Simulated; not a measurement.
Relaxation of C3H6OSSi (12 atoms, charge 0, multiplicity 1), to a largest force component of 0.015 eV/Å in at most 40 steps.

Theory: RHF/6-31G*.

```xyz
12
Properties=species:S:1:pos:R:3
C 0.372 -2.375 -0.762
C -0.154 -1.216 -0.311
C -0.653 -0.087 0.134
S -1.964 -0.108 1.134
O -0.318 1.025 -0.611
Si 0.699 2.176 0.084
H 0.028 -2.704 -1.735
H 1.099 -2.877 -0.221
H -2.089 -1.423 1.406
H 1.993 1.527 0.478
H 0.076 2.759 1.319
H 0.987 3.249 -0.880
```

Problem. Where does it end, and by what steps?

Solution. The run ended unconverged. After 39 steps the energy has fallen by 1.020 eV; H11 moved furthest, 2.16 Å.

| step | energy less start (eV) | largest force component (eV/Å) | accepted |
| --- | --- | --- | --- |
| 0 | 0.0000 | 4.952 | yes |
| 2 | -0.6784 | 2.098 | no |
| 4 | -0.9434 | 0.494 | yes |
| 6 | -0.9550 | 0.095 | yes |
| 8 | -0.9604 | 0.099 | yes |
| 10 | -0.9639 | 0.034 | yes |
| 12 | -0.9682 | 0.139 | yes |
| 14 | -0.9726 | 0.088 | yes |
| 16 | -0.9776 | 0.123 | yes |
| 18 | -0.9813 | 0.203 | yes |
| 20 | -0.9835 | 0.269 | no |
| 22 | -0.9862 | 0.035 | yes |
| 24 | -0.9883 | 0.208 | yes |
| 26 | -0.9954 | 0.115 | yes |
| 28 | -0.9864 | 0.468 | no |
| 30 | -1.0040 | 0.166 | yes |
| 32 | -1.0114 | 0.221 | no |
| 34 | -1.0147 | 0.140 | yes |
| 36 | -1.0190 | 0.070 | yes |
| 38 | -1.0195 | 0.053 | yes |
| 39 | -1.0203 | 0.056 | yes |

```xyz
12
Properties=species:S:1:pos:R:3
C 0.631 -2.018 -0.232
C -0.168 -1.016 -0.025
C -0.979 -0.024 0.179
S -2.707 -0.187 0.574
O -0.651 1.283 0.127
Si 0.872 1.930 -0.080
H 0.772 -2.435 -1.216
H 1.184 -2.475 0.573
H -2.756 -1.510 0.538
H 1.420 1.552 -1.395
H 1.776 1.463 0.987
H 0.682 3.383 0.002
```

Run time: 85 s on 2 threads of Arm Neoverse V1 (shared host), peak memory 0.24 GiB.
